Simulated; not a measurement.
Program: an electronic-structure code.

The input (input.yaml):

```yaml
crystal:
  periodic: [false, false, false]
  atoms:
    - { symbol: Ge, position_ang: [-0.118153, -0.186658, -0.069578] }
    - { symbol: H, position_ang: [-0.076142, -0.13411, 1.457156] }
    - { symbol: O, position_ang: [1.540709, 0.00154, -0.692425] }
    - { symbol: H, position_ang: [1.750177, -0.619258, -1.397246] }
    - { symbol: O, position_ang: [-1.084028, 1.22902, -0.533182] }
    - { symbol: H, position_ang: [-1.062426, 1.410824, -1.478837] }
    - { symbol: H, position_ang: [-0.710073, -1.484887, -0.658339] }
    - { symbol: H, position_ang: [0.059337, 0.224527, 4.71955] }
magnetization:
  spin_polarized: true
  initial_magnetization: 1
basis:
  gaussian: { orbitals: def2-mTZVP }
hamiltonian:
  xc: pbe0
neb:
  order_check: false
  images: 9
  f_tol: 0.05
  max_iterations: 8
  final_atoms:
    - { symbol: Ge, position_ang: [-0.118153, -0.186658, -0.069578] }
    - { symbol: H, position_ang: [-0.076142, -0.13411, 1.457156] }
    - { symbol: O, position_ang: [1.540709, 0.00154, -0.692425] }
    - { symbol: H, position_ang: [1.750177, -0.619258, -1.397246] }
    - { symbol: O, position_ang: [-1.084028, 1.22902, -0.533182] }
    - { symbol: H, position_ang: [-1.062426, 1.410824, -1.478837] }
    - { symbol: H, position_ang: [-0.710073, -1.484887, -0.658339] }
    - { symbol: H, position_ang: [0.059337, 0.224527, 4.71955] }
  initial_path: idpp
```

Command:

```bash
$ dft run input.yaml --threads 4 --pin off --max-ram 5120MiB --backend cpu --events-out ev --progress --plain --runs-dir out
```

Problem. What does the program answer?

Solution. The program refused the input.

```
Error: invalid value for `neb.final_atoms`: is identical to crystal.atoms — the two endpoints must differ for a path to exist
```

Timing: the PBE0/def2-mTZVP path search behind this (8 atoms in its input) lasted 0.02 s of wall time on 4 threads of Arm Neoverse V2. The host was shared with other jobs. The program was a development build.
